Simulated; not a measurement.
Problem. All-electron atom: the rutherfordium ion Rf2+ in [Rn] 5f14 7s2. Calculated with a radial shooting solver on a logarithmic mesh with Libxc functionals: Dirac Kohn-Sham, Wu-Cohen GGA, spin-unpolarised, spherical densities, point nucleus. Some entries of the table are withheld. Estimate them.

| orbital | occ. | eigenvalue (hartree) | <r> (bohr) | <1/r> (bohr^-1) |
|---|---|---|---|---|
| 1s1/2 | 2 | -5798.737 | 0.01119 | 158.3 |
| 2s1/2 | 2 | -1138.130 | 0.04609 | 41.24 |
| 2p1/2 | 2 | -1100.656 | 0.03659 | 40.98 |
| 2p3/2 | 4 | -835.6631 | 0.04864 | 26.31 |
| 3s1/2 | 2 | -298.5179 | 0.1211 | 14.67 |
| 3p1/2 | 2 | -281.6961 | 0.1129 | 14.52 |
| 3p3/2 | 4 | -218.6940 | 0.1344 | 10.61 |
| 3d3/2 | 4 | -193.8189 | 0.1151 | 10.51 |
| 3d5/2 | 6 | -182.1550 | 0.1211 | 9.847 |
| 4s1/2 | 2 | -81.82390 | 0.2607 | 6.267 |
| 4p1/2 | 2 | -74.02498 | 0.2574 | 6.135 |
| 4p3/2 | 4 | -56.62186 | 0.2978 | 4.801 |
| 4d3/2 | 4 | -44.80939 | 0.2904 | 4.631 |
| 4d5/2 | 6 | -41.80913 | 0.3016 | 4.395 |
| 4f5/2 | 6 | -26.24594 | 0.2827 | 4.167 |
| 4f7/2 | 8 | -25.39351 | 0.2880 | 4.079 |
| 5s1/2 | 2 | -19.90150 | 0.5248 | 2.861 |
| 5p1/2 | 2 | -16.62279 | 0.5388 | 2.740 |
| 5p3/2 | 4 | -11.95400 | 0.6224 | 2.223 |
| 5d3/2 | 4 | -7.28328 | 0.6732 | 2.006 |
| 5d5/2 | 6 | -6.60428 | 0.7009 | 1.909 |
| 6s1/2 | 2 | (1) | 1.139 | 1.198 |
| 6p1/2 | 2 | -2.50682 | 1.254 | 1.073 |
| 6p3/2 | 4 | -1.74050 | 1.516 | 0.8525 |
| 5f5/2 | 6 | -1.37773 | (2) | 1.430 |
| 5f7/2 | 8 | -1.26767 | (3) | 1.387 |
| 7s1/2 | 2 | -0.75010 | 2.814 | 0.4503 |

Solution. 
(1) 6s1/2 eigenvalue (hartree): -3.52347
(2) 5f5/2 <r> (bohr): 0.9252
(3) 5f7/2 <r> (bohr): 0.9538

Time and hardware: the run behind this took 0.25 s of wall time on one thread (processor not recorded).
